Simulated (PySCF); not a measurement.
[Fe(NCH)6]2+: Fe(II) (d6), charge +2. The structure is a PBE0-D3(BJ)/def2-SVP, IEF-PCM water geometry optimised for multiplicity 5; coordination octahedral, point group Cs, metal–donor distances 2.15 Å.

```
19

Fe    0.000    0.000    0.000
N     2.154    0.000   -0.002
C     3.302    0.003    0.017
H     4.389    0.007    0.038
N    -2.153    0.001    0.001
C    -3.301    0.016    0.002
H    -4.388    0.033    0.001
N    -0.001    2.153    0.001
C    -0.016    3.301    0.002
H    -0.033    4.388    0.001
N     0.000   -2.154   -0.002
C    -0.003   -3.302    0.017
H    -0.007   -4.389    0.038
N     0.001   -0.001    2.157
C     0.016   -0.016    3.305
H     0.033   -0.033    4.392
N     0.004   -0.004   -2.160
C    -0.001    0.001   -3.309
H    -0.005    0.005   -4.396
```

Method (PySCF 2.14, density fitting): CASSCF(6,5) with orbitals averaged over all microstates of the shell, strongly contracted NEVPT2 on the averaged canonical orbitals; basis x2c-TZVPall on the metal, x2c-SVPall elsewhere; spin-free X2C; IEF-PCM water; spin-orbit coupling by state interaction with the mean-field operator over all roots.

(1) Which term lies lowest, and with what spin?

(2) Where do the spin-allowed transitions within the shell lie?

(3) Which is the lowest state of another spin?

(4) What ligand-field parameters describe the result?

(5) What are the magnetic parameters?

5A'' (from 5T2g) (6 cm⁻¹), 5A' (from 5T2g) (16 cm⁻¹) lie within 300 cm⁻¹ of 5A' (from 5T2g) at NEVPT2 level, inside the method's error: they are parts of one split term, whose order is undecided, and g values and low-temperature moments can hang on it. NEVPT2 lifts 5A' (from 5Eg) from 9239 to 11332 cm⁻¹; on the d shell alone it tends to overshoot states that fill the eg-type orbitals. Gaps between spin states lean to high spin in this active space.

The job took 48 s on one thread of Arm Neoverse V2 (shared host), with 246 basis functions and a peak of 1.1 GiB, launched as `OMP_NUM_THREADS=1 python lf_run.py task.json out`.

## Answers

(1) 5A' (from 5T2g) (S = 2, orbital degeneracy 1), with 4.0 electrons in the lower (t2g-type) set and 2.0 in the upper (eg-type) set, by NEVPT2; the next part of the same split term lies only 6 cm⁻¹ higher, which doesn't decide their order.

(2) By NEVPT2: 5A'' (from 5T2g) at 6 cm⁻¹; 5A' (from 5T2g) at 16 cm⁻¹; 5A' (from 5Eg) at 11332 cm⁻¹ (882 nm); 5A'' (from 5Eg) at 11447 cm⁻¹ (874 nm). The strongest, at 11332 cm⁻¹, has f = 4.4e-09.

(3) 3A'' (from 3T1g) at 11483 cm⁻¹ by NEVPT2; CASSCF alone puts it at 15450 cm⁻¹ above the same ground state.

(4) At CASSCF level (the NEVPT2 levels don't fit a ligand-field model well): orbital energies 0, 10, 22, 8590, 8692 cm⁻¹; 10Dq = 8630 cm⁻¹ (difference of the means of the two sets); B = 1130 cm⁻¹; C = 4194 cm⁻¹; B over its free-ion value at the same level 0.956; rms of the fit 183 cm⁻¹; ζ = 404 cm⁻¹ (free ion 412).

(5) Degenerate or low-lying orbital states mix with the ground state, so no spin-only Hamiltonian applies. The lowest spin-orbit level is 1-fold; the next lies at 1.2 cm⁻¹. μeff is 5.67 μB at 300 K and 5.08 μB at 10 K; the spin-only value is 4.90 μB.
